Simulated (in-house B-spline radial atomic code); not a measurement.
Nb⁵⁺. Computed with a B-spline radial atomic code. Model: all-electron spherical atom, spin shells full or empty, radial basis limit, no spin-orbit coupling: exact exchange with a local potential (Slater, KLI or optimised effective potential, whose far tail is KLI's), no correlation.

Exchange potential has not reached -1/r at the last radius.

The run also made RPA and GW results, which its time includes.

The Slater potential averages the orbital exchange potentials with the orbital densities as weights, KLI adds orbital constants, and the optimised effective potential minimises the exact-exchange energy among local potentials. So their energies lie above Hartree-Fock in the order OEP, KLI, Slater. All fall off as −1/r, unlike LDA and GGA exchange.

Command:
```bash
python run_gw.py task.json out
```
Settings (lengths in bohr, energies in hartree):
```
Z                      41
electrons              36
configuration          [Ar] 3d10 4s2 4p6
hamiltonian            nr
method                 slater
lmax                   9
spin_polarised         False
box_radius             10.43
intervals              72
```

Cost of the run: 5.6 s on 1 thread of Arm Neoverse N1, on a shared host.

Given: hamiltonian non-relativistic; mean-field start Slater potential.

Computed: energy above Hartree-Fock 290.41 millihartree; virial ratio -E/T less 1 -0.012038.

| radius (bohr) | r times exchange potential (hartree bohr) |
| --- | --- |
| 0.00122 | -0.051742 |
| 0.00151 | -0.063984 |
| 0.00186 | -0.078717 |
| 0.0023 | -0.097156 |
| 0.00285 | ? |
| 0.00352 | -0.14767 |
| 0.00435 | -0.18138 |
| 0.00538 | -0.22236 |
| 0.00665 | -0.27139 |
| 0.00822 | -0.32945 |
| 0.0102 | -0.39834 |
| 0.0126 | -0.475 |
| 0.0155 | -0.55748 |
| 0.0192 | -0.64696 |
| 0.0237 | -0.73351 |
| 0.0293 | -0.81069 |
| 0.0363 | -0.86701 |
| 0.0448 | -0.89229 |
| 0.0554 | -0.90165 |
| 0.0685 | -0.94659 |
| 0.0847 | -1.0599 |
| 0.105 | -1.2132 |
| 0.129 | -1.3436 |
| 0.16 | -1.4104 |
| 0.198 | -1.3811 |
| 0.244 | -1.3657 |
| 0.302 | -1.5153 |
| 0.373 | ? |
| 0.462 | -1.845 |
| 0.571 | -1.8019 |
| 0.705 | -1.5742 |
| 0.872 | -1.3829 |
| 1.08 | -1.4301 |
| 1.33 | -1.483 |
| 1.65 | -1.4506 |
| 2.04 | -1.3614 |
| 2.52 | -1.2643 |

**Question.** What belongs in the row 0.00285?

**Answer.** r times exchange potential (hartree bohr): -0.12005.

**Question.** What belongs in the row 0.373?

**Answer.** r times exchange potential (hartree bohr): -1.724.

```
occupied  level (hartree)  Hartree-Fock level (hartree)
      1s          -683.99                       -687.85
      2s                ?                             ?
      2p          -90.322                       -91.256
      3s          -18.931                       -19.652
      3p          -16.078                       -16.487
      3d          -10.808                       -10.727
      4s          -4.7188                       -4.7927
      4p          -3.8744                       -3.7467
```

**Question.** What belongs in the row 2s?

**Answer.** level (hartree): -97.618; Hartree-Fock level (hartree): -99.409.

```csv
empty,level (hartree)
4d,-2.5287
5s,-1.9849
5p,-1.7144
4f,?
5d,-1.2801
```

**Question.** What belongs in the row 4f?

**Answer.** level (hartree): -1.3611.

The highest level, 4p, differs from Hartree-Fock by -3.5 eV and the deepest, 1s, by +105 eV: the Slater potential lacks the response part and is deeper than the optimised one throughout, so the top level comes too deep.
